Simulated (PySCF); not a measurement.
Calculation: ωB97X-D3(BJ)/def2-TZVP // PBE0-D3(BJ)/def2-TZVP (PySCF 2.14.0).

```python
import json, numpy as np
from pyscf import gto, dft
from fastk import lowrank_exchange
atoms = """
O      2.620095    -0.824251     0.104627
Si     1.161001    -0.419912     0.173956
C     -0.093073     0.819935     0.484377
Si    -1.014429    -0.608910     0.054473
H     -0.182930     1.861078     0.774321
H     -2.490657    -0.827936    -0.052309
"""
def scf(charge, spin, dm0=None):
    mol = gto.M(atom=atoms, basis='def2-tzvp', ecp={}, charge=charge, spin=spin, verbose=4, max_memory=3780)
    mf = dft.KS(mol, xc='wb97x-d3bj').density_fit(auxbasis="def2-universal-jkfit")
    mf.grids.level = 3
    mf.conv_tol = 1e-8
    mf.max_cycle = 60
    mf.kernel(dm0)
    if not mf.converged:
        mf = mf.newton().run(mf.mo_coeff, mf.mo_occ).undo_soscf()
    return mf
mf = scf(0, 0)
lowrank_exchange(mf)  # same exchange matrices as the stock routine, built faster for response steps
e, occ = np.ravel(mf.mo_energy), np.ravel(mf.mo_occ)
ev = 27.211386245988
occupied, empty = np.sort(e[occ > 0]) * ev, np.sort(e[occ == 0]) * ev
print("highest occupied levels (eV):", np.round(occupied[-6:], 3))
print("lowest empty levels (eV):", np.round(empty[:6], 3))
res = dict(converged=bool(mf.converged), energy=mf.e_tot, dispersion=float(mf.get_dispersion()) if mf.do_disp() else 0.0, nlc=bool(mf.do_nlc()), nao=mf.mol.nao, cycles=mf.cycles,
           occupied=occupied[-8:].tolist(), empty=empty[:8].tolist(), dipole=mf.dip_moment().tolist(), s2=float(mf.spin_square()[0]),
           mulliken=mf.mulliken_pop(verbose=3)[1].tolist(), meta_lowdin=mf.mulliken_meta(verbose=3)[1].tolist())
mf.grids = dft.gen_grid.Grids(mf.mol).set(level=1).build()  # coarser grid for the response steps
for singlet, n in ((True, 6), (False, 3)):
    td = mf.TDA(); td.singlet = singlet; td.nstates = n; td.conv_tol = 1e-4; td.kernel(); td.analyze(verbose=3)
    res["singlets" if singlet else "triplets"] = dict(e=(td.e * ev).tolist(), converged=np.ravel(td.converged).tolist(), f=td.oscillator_strength().tolist() if singlet else None)
dm = mf.make_rdm1()
res["vertical"] = []
for charge, spin in [(1, 1)]:
    ion = scf(charge, spin, np.array([dm / 2, dm / 2]) if dm.ndim == 2 else dm.sum(0))
    res["vertical"].append(dict(charge=charge, spin=spin, energy=ion.e_tot, converged=bool(ion.converged), s2=float(ion.spin_square()[0]), homo=float(np.ravel(ion.mo_energy)[np.ravel(ion.mo_occ) > 0].max() * ev)))
json.dump(res, open("result.json", "w"))
```

Output (fastk is a local helper that only speeds up exchange builds; the second block of atomic charges is the meta-Löwdin one):

```
nuclear repulsion = 179.411568027677
number of shells = 56
number of NR pGTOs = 234
number of NR cGTOs = 148
basis = def2-tzvp
ecp = {}

******** <class 'pyscf.df.df_jk.DFRKS'> ********
method = DFRKS
initial guess = minao
damping factor = 0
level_shift factor = 0
DIIS = <class 'pyscf.scf.diis.CDIIS'>
diis_start_cycle = 1
diis_space = 8
diis_damp = 0
SCF conv_tol = 1e-08
SCF conv_tol_grad = None
SCF max_cycles = 60
direct_scf = False
XC library pyscf.dft.libxc version 7.1.2
    S. Lehtola, C. Steigemann, M. J. T. Oliveira, and M. A. L. Marques,  SoftwareX 7, 1–5 (2018)
XC functionals = wb97x-d3bj
    N. Mardirossian and M. Head-Gordon,  Phys. Chem. Chem. Phys. 16, 9904–9924 (2014)
radial grids:
    Treutler-Ahlrichs [JCP 102, 346 (1995); DOI:10.1063/1.469408] (M4) radial grids

becke partition: Becke, JCP 88, 2547 (1988); DOI:10.1063/1.454033
grids dens level: 3
symmetrized grids: False
small_rho_cutoff = 0
Initial guess from minao.
tot grids = 86176
******** <class 'pyscf.df.df.DF'> ********
auxbasis = def2-universal-jkfit
Create RSH-DF object <pyscf.df.df.DF object at 0x72a3cda1410> for omega=0.3
******** <class 'pyscf.df.df.DF'> ********
auxbasis = auxmol.basis = def2-universal-jkfit
Calc dispersion correction with DFTD3.
Parameters: xc=wb97x, version=d3bj, atm=False
init E= -694.018351751405
  HOMO = -0.281502027780585  LUMO = -0.0730945573493885  gap/eV = 5.67106
cycle= 1 E= -693.359635209284  delta_E= 0.659  |g|= 0.983  |ddm|= 2.23
  HOMO = -0.149204638188768  LUMO = -0.0657425565117009  gap/eV = 2.27112
cycle= 2 E= -692.770860935175  delta_E= 0.589  |g|= 1.94  |ddm|= 2.82
  HOMO = -0.356630613100344  LUMO = -0.016291025152002  gap/eV = 9.26111
cycle= 3 E= -693.577416346539  delta_E= -0.807  |g|= 0.106  |ddm|= 2.28
  HOMO = -0.361979070951446  LUMO = -0.0182503135930841  gap/eV = 9.35334
cycle= 4 E= -693.579692310749  delta_E= -0.00228  |g|= 0.0864  |ddm|= 0.162
  HOMO = -0.362503365942429  LUMO = -0.0130684439281106  gap/eV = 9.50861
cycle= 5 E= -693.58163301486  delta_E= -0.00194  |g|= 0.0142  |ddm|= 0.0691
  HOMO = -0.363049464329915  LUMO = -0.0117359582037245  gap/eV = 9.55973
cycle= 6 E= -693.581746385753  delta_E= -0.000113  |g|= 0.0034  |ddm|= 0.0332
  HOMO = -0.363399554098652  LUMO = -0.0116849264325903  gap/eV = 9.57064
cycle= 7 E= -693.581756506764  delta_E= -1.01e-05  |g|= 0.00108  |ddm|= 0.00979
  HOMO = -0.363295652320466  LUMO = -0.0116655455588721  gap/eV = 9.56834
cycle= 8 E= -693.581757734754  delta_E= -1.23e-06  |g|= 0.000318  |ddm|= 0.00343
  HOMO = -0.363350247502238  LUMO = -0.0117007335541481  gap/eV = 9.56887
cycle= 9 E= -693.581757837712  delta_E= -1.03e-07  |g|= 0.000112  |ddm|= 0.00108
  HOMO = -0.363338959524663  LUMO = -0.0116856759316006  gap/eV = 9.56897
cycle= 10 E= -693.58175784992  delta_E= -1.22e-08  |g|= 4e-05  |ddm|= 0.000391
  HOMO = -0.363342504092526  LUMO = -0.011682488263792  gap/eV = 9.56916
cycle= 11 E= -693.581757851821  delta_E= -1.9e-09  |g|= 1.2e-05  |ddm|= 0.000166
  HOMO = -0.363341517522931  LUMO = -0.011683588244626  gap/eV = 9.56910
Extra cycle  E= -693.581757851958  delta_E= -1.37e-10  |g|= 8.04e-06  |ddm|= 3.1e-05
converged SCF energy = -693.581757851958
highest occupied levels (eV): [-13.465 -11.978 -11.773 -11.265 -10.278  -9.887]
lowest empty levels (eV): [-0.318  0.224  1.674  1.678  2.728  3.848]
Calc dispersion correction with DFTD3.
Parameters: xc=wb97x, version=d3bj, atm=False
Dipole moment(X, Y, Z, Debye): -5.50424,  0.87039,  0.07715
 ** Mulliken atomic charges  **
charge of    0O =     -0.53828
charge of    1Si =      0.55104
charge of    2C =     -0.29630
charge of    3Si =      0.10291
charge of    4H =      0.15955
charge of    5H =      0.02109
 ** Mulliken atomic charges  **
charge of    0O =     -0.79269
charge of    1Si =      1.01783
charge of    2C =     -0.66555
charge of    3Si =      0.33756
charge of    4H =      0.14627
charge of    5H =     -0.04342
tot grids = 28128

******** <class 'pyscf.tdscf.rks.TDA'> for <class 'pyscf.df.df_jk.DFRKS'> ********
nstates = 6 singlet
deg_eia_thresh = 1.000e-03
wfnsym = None
conv_tol = 0.0001
eigh lindep = 1e-12
eigh level_shift = 0
eigh max_cycle = 100

Excitation energies (eV)
[4.24268583 4.6513389  4.98761982 5.38024339 5.76331744 5.81411775]

** Singlet excitation energies and oscillator strengths **
Excited State   1:      4.24269 eV    292.23 nm  f=0.0096
Excited State   2:      4.65134 eV    266.56 nm  f=0.0164
Excited State   3:      4.98762 eV    248.58 nm  f=0.0018
Excited State   4:      5.38024 eV    230.44 nm  f=0.0005
Excited State   5:      5.76332 eV    215.13 nm  f=0.1048
Excited State   6:      5.81412 eV    213.25 nm  f=0.0045

******** <class 'pyscf.tdscf.rks.TDA'> for <class 'pyscf.df.df_jk.DFRKS'> ********
nstates = 3 triplet
deg_eia_thresh = 1.000e-03
wfnsym = None
conv_tol = 0.0001
eigh lindep = 1e-12
eigh level_shift = 0
eigh max_cycle = 100

Excitation energies (eV)
[3.59372416 3.59476766 3.85180323]

** Triplet excitation energies and oscillator strengths **
Excited State   1:      3.59372 eV    345.00 nm  f=0.0000
Excited State   2:      3.59477 eV    344.90 nm  f=0.0000
Excited State   3:      3.85180 eV    321.89 nm  f=0.0000

nuclear repulsion = 179.411568027677
number of shells = 56
number of NR pGTOs = 234
number of NR cGTOs = 148
basis = def2-tzvp
ecp = {}

******** <class 'pyscf.df.df_jk.DFUKS'> ********
method = DFUKS
initial guess = minao
damping factor = 0
level_shift factor = 0
DIIS = <class 'pyscf.scf.diis.CDIIS'>
diis_start_cycle = 1
diis_space = 8
diis_damp = 0
SCF conv_tol = 1e-08
SCF conv_tol_grad = None
SCF max_cycles = 60
direct_scf = False
number electrons alpha = 22  beta = 21
XC library pyscf.dft.libxc version 7.1.2
    S. Lehtola, C. Steigemann, M. J. T. Oliveira, and M. A. L. Marques,  SoftwareX 7, 1–5 (2018)
XC functionals = wb97x-d3bj
    N. Mardirossian and M. Head-Gordon,  Phys. Chem. Chem. Phys. 16, 9904–9924 (2014)
radial grids:
    Treutler-Ahlrichs [JCP 102, 346 (1995); DOI:10.1063/1.469408] (M4) radial grids

becke partition: Becke, JCP 88, 2547 (1988); DOI:10.1063/1.454033
grids dens level: 3
symmetrized grids: False
small_rho_cutoff = 0
tot grids = 86176
******** <class 'pyscf.df.df.DF'> ********
auxbasis = def2-universal-jkfit
Create RSH-DF object <pyscf.df.df.DF object at 0x72a138a8810> for omega=0.3
******** <class 'pyscf.df.df.DF'> ********
auxbasis = auxmol.basis = def2-universal-jkfit
Calc dispersion correction with DFTD3.
Parameters: xc=wb97x, version=d3bj, atm=False
init E= -693.581757851958
  alpha nocc = 22  HOMO = -0.363342386555844  LUMO = -0.0116826849480043
  beta  nocc = 21  HOMO = -0.377699079149347  LUMO = -0.363342386555843

WARN: HOMO -0.363342386555844 >= LUMO -0.363342386555843

cycle= 1 E= -693.18232155043  delta_E= 0.399  |g|= 0.23  |ddm|= 0.627
  alpha nocc = 22  HOMO = -0.649859214977844  LUMO = -0.238659904716121
  beta  nocc = 21  HOMO = -0.644254423232575  LUMO = -0.43443181801829
  HOMO = -0.644254423233  LUMO = -0.434431818018  gap/eV = 5.70956
cycle= 2 E= -693.192520674004  delta_E= -0.0102  |g|= 0.269  |ddm|= 0.436
  alpha nocc = 22  HOMO = -0.625570703577847  LUMO = -0.233709634961381
  beta  nocc = 21  HOMO = -0.619189841025851  LUMO = -0.389153800747657
  HOMO = -0.619189841026  LUMO = -0.389153800748  gap/eV = 6.25960
cycle= 3 E= -693.2165670557  delta_E= -0.024  |g|= 0.0719  |ddm|= 0.148
  alpha nocc = 22  HOMO = -0.611219065451603  LUMO = -0.217724300588375
  beta  nocc = 21  HOMO = -0.605156406047688  LUMO = -0.371232798031571
  HOMO = -0.605156406048  LUMO = -0.371232798032  gap/eV = 6.36539
cycle= 4 E= -693.219093815918  delta_E= -0.00253  |g|= 0.0193  |ddm|= 0.0649
  alpha nocc = 22  HOMO = -0.611233030323456  LUMO = -0.215569065483682
  beta  nocc = 21  HOMO = -0.604778819069768  LUMO = -0.363884651064538
  HOMO = -0.60477881907  LUMO = -0.363884651065  gap/eV = 6.55506
cycle= 5 E= -693.219777576972  delta_E= -0.000684  |g|= 0.012  |ddm|= 0.0357
  alpha nocc = 22  HOMO = -0.610290790904649  LUMO = -0.214849176963602
  beta  nocc = 21  HOMO = -0.603722929416569  LUMO = -0.362061171662994
  HOMO = -0.603722929417  LUMO = -0.362061171663  gap/eV = 6.57595
cycle= 6 E= -693.22009545204  delta_E= -0.000318  |g|= 0.0095  |ddm|= 0.0207
  alpha nocc = 22  HOMO = -0.610831407039749  LUMO = -0.214292773969344
  beta  nocc = 21  HOMO = -0.604285961820828  LUMO = -0.360839250058952
  HOMO = -0.604285961821  LUMO = -0.360839250059  gap/eV = 6.62452
cycle= 7 E= -693.220320224551  delta_E= -0.000225  |g|= 0.0065  |ddm|= 0.0178
  alpha nocc = 22  HOMO = -0.61031074773586  LUMO = -0.212924878530966
  beta  nocc = 21  HOMO = -0.603970999702435  LUMO = -0.359845949813057
  HOMO = -0.603970999702  LUMO = -0.359845949813  gap/eV = 6.64298
cycle= 8 E= -693.220536205  delta_E= -0.000216  |g|= 0.00404  |ddm|= 0.0238
  alpha nocc = 22  HOMO = -0.60968542162695  LUMO = -0.211866268192093
  beta  nocc = 21  HOMO = -0.60365251203362  LUMO = -0.359005148968095
  HOMO = -0.603652512034  LUMO = -0.359005148968  gap/eV = 6.65719
cycle= 9 E= -693.220668291108  delta_E= -0.000132  |g|= 0.00252  |ddm|= 0.0242
  alpha nocc = 22  HOMO = -0.609003743153926  LUMO = -0.210891573093734
  beta  nocc = 21  HOMO = -0.603261139901758  LUMO = -0.358770248890451
  HOMO = -0.603261139902  LUMO = -0.35877024889  gap/eV = 6.65294
cycle= 10 E= -693.220713324699  delta_E= -4.5e-05  |g|= 0.00121  |ddm|= 0.0163
  alpha nocc = 22  HOMO = -0.608690142511499  LUMO = -0.210505754116234
  beta  nocc = 21  HOMO = -0.60308352671343  LUMO = -0.358697668448819
  HOMO = -0.603083526713  LUMO = -0.358697668449  gap/eV = 6.65008
cycle= 11 E= -693.220724489034  delta_E= -1.12e-05  |g|= 0.00069  |ddm|= 0.00785
  alpha nocc = 22  HOMO = -0.608561900707472  LUMO = -0.210373356250295
  beta  nocc = 21  HOMO = -0.602984919512332  LUMO = -0.358651512014546
  HOMO = -0.602984919512  LUMO = -0.358651512015  gap/eV = 6.64865
cycle= 12 E= -693.220728310049  delta_E= -3.82e-06  |g|= 0.000496  |ddm|= 0.00363
  alpha nocc = 22  HOMO = -0.608536745096498  LUMO = -0.2102774797649
  beta  nocc = 21  HOMO = -0.602965829762486  LUMO = -0.358543734361781
  HOMO = -0.602965829762  LUMO = -0.358543734362  gap/eV = 6.65106
cycle= 13 E= -693.220730482099  delta_E= -2.17e-06  |g|= 0.00032  |ddm|= 0.00353
  alpha nocc = 22  HOMO = -0.608540553719153  LUMO = -0.210269502163402
  beta  nocc = 21  HOMO = -0.60293392239773  LUMO = -0.358596878351399
  HOMO = -0.602933922398  LUMO = -0.358596878351  gap/eV = 6.64875
cycle= 14 E= -693.220731312044  delta_E= -8.3e-07  |g|= 0.000199  |ddm|= 0.00168
  alpha nocc = 22  HOMO = -0.608519973324483  LUMO = -0.210214914203161
  beta  nocc = 21  HOMO = -0.602892910787043  LUMO = -0.358576682993984
  HOMO = -0.602892910787  LUMO = -0.358576682994  gap/eV = 6.64818
cycle= 15 E= -693.220731728517  delta_E= -4.16e-07  |g|= 0.000113  |ddm|= 0.00181
  alpha nocc = 22  HOMO = -0.60854833646742  LUMO = -0.210219835583787
  beta  nocc = 21  HOMO = -0.602906629106143  LUMO = -0.358586673465254
  HOMO = -0.602906629106  LUMO = -0.358586673465  gap/eV = 6.64828
cycle= 16 E= -693.220731787291  delta_E= -5.88e-08  |g|= 4.83e-05  |ddm|= 0.00055
  alpha nocc = 22  HOMO = -0.608538150334139  LUMO = -0.210208677578257
  beta  nocc = 21  HOMO = -0.602894357496137  LUMO = -0.358586878790149
  HOMO = -0.602894357496  LUMO = -0.35858687879  gap/eV = 6.64795
cycle= 17 E= -693.220731795589  delta_E= -8.3e-09  |g|= 1.73e-05  |ddm|= 0.000225
  alpha nocc = 22  HOMO = -0.608540133826935  LUMO = -0.21020990837085
  beta  nocc = 21  HOMO = -0.602896785796333  LUMO = -0.358585999461454
  HOMO = -0.602896785796  LUMO = -0.358585999461  gap/eV = 6.64804
Extra cycle  E= -693.220731796317  delta_E= -7.27e-10  |g|= 1.2e-05  |ddm|= 3.5e-05
converged SCF energy = -693.220731796317  <S^2> = 0.78445725  2S+1 = 2.0341654
```

Cost: around 80 core-seconds (rough).
